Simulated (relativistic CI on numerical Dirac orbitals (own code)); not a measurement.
# One change at a time: Og39+

Base calculation: Dirac-Coulomb-Breit CI, orbitals from a KLI potential per configuration, a model potential for QED, unscaled Slater integrals.

Configuration list (outside the closed core [Kr] 4d10 4f14): 5s²5p⁶5d¹⁰5f, 5s²5p⁶5d¹⁰6s, 5s²5p⁶5d¹⁰5g, 5s²5p⁶5d⁹5f², 5s²5p⁶5d¹⁰6p, 5s²5p⁶5d⁹5f6s, 5s²5p⁶5d⁹5f5g, 5s²5p⁶5d¹⁰6d, 5s²5p⁵5d¹⁰5f², 5s²5p⁶5d⁹5f6p, 5s²5p⁶5d¹⁰6f, 5s²5p⁶5d¹⁰7s, 5s²5p⁵5d¹⁰5f5g, 5s²5p⁶5d¹⁰7p, 5s5p⁶5d¹⁰5f², 5s²5p⁶5d¹⁰6g, 5s²5p⁵5d¹⁰5f6s, 5s²5p⁶5d¹⁰7d, 5s²5p⁶5d¹⁰8s, 5s5p⁶5d¹⁰5f5g. Double excitations out of closed p, d and f shells are left out; levels of such configurations are missing from the list, as are those of other unlisted configurations, and high levels can miss mixing partners.

The lowest level and the first level of each name with at least 55 % of one term (blank where a level has no safe partner in the second run):

| Level | Base (cm⁻¹) | Shift (cm⁻¹) |
| --- | --- | --- |
| 5s²5p⁶5d¹⁰5f ²F°5/2 | 0 | 0 |
| 5s²5p⁶5d¹⁰5f ²F°7/2 | 108215 | -109 |
| 5s²5p⁶5d¹⁰6s ²S1/2 | 346551 | +1298 |
| 5s²5p⁶5d¹⁰6p ²P°1/2 | 843175 | -1285 |
| 5s²5p⁶5d⁹5f² ⁴F3/2 | 1817345 | -13279 |
| 5s²5p⁶5d⁹5f² ⁴P1/2 | 1891116 | -12795 |
| 5s²5p⁶5d⁹5f² ⁴K15/2 | 1938308 | -10473 |
| 5s²5p⁶5d⁹5f² ²L17/2 | 1962404 | -9950 |
| 5s²5p⁶5d⁹5f² ²D3/2 | 1971859 | -12996 |
| 5s²5p⁶5d¹⁰6p ²P°3/2 | 1976920 | +1889 |
| 5s²5p⁶5d⁹5f² ²I13/2 | 2027216 | -12372 |
| 5s²5p⁶5d⁹5f² ⁴K17/2 | 2044614 | -9998 |
| 5s²5p⁶5d⁹5f² ²F7/2 | 2056184 |  |

At this charge transitions that keep the count of f electrons are usually good to a few per cent. Terms inside the open d or f shell come out 10 to 20 % too wide with unscaled integrals. Levels that differ in their count of f electrons can be misplaced by several ten thousand cm⁻¹, since the correlation energy of f electrons is missing or only estimated; rates across such gaps can be off by orders of magnitude.

Problem. One thing was changed in a second run, which moved the levels as shown. Which?
A. QED terms removed
B. configuration mixing switched off
C. Breit term removed
D. one mean potential for all configurations
E. P86 correlation estimate

Solution. B. Configuration mixing switched off. Without mixing, levels that were pushed by configurations of the same parity and J return to their single-configuration places.

LS names give the leading component of a level, which can be under half, so a name can repeat, a term be missing and a line seem to break the LS rules.

Run times: two timed runs behind this needed 2.1 s of wall time each, on one thread of Arm Neoverse V2. The hosts were shared with other jobs.
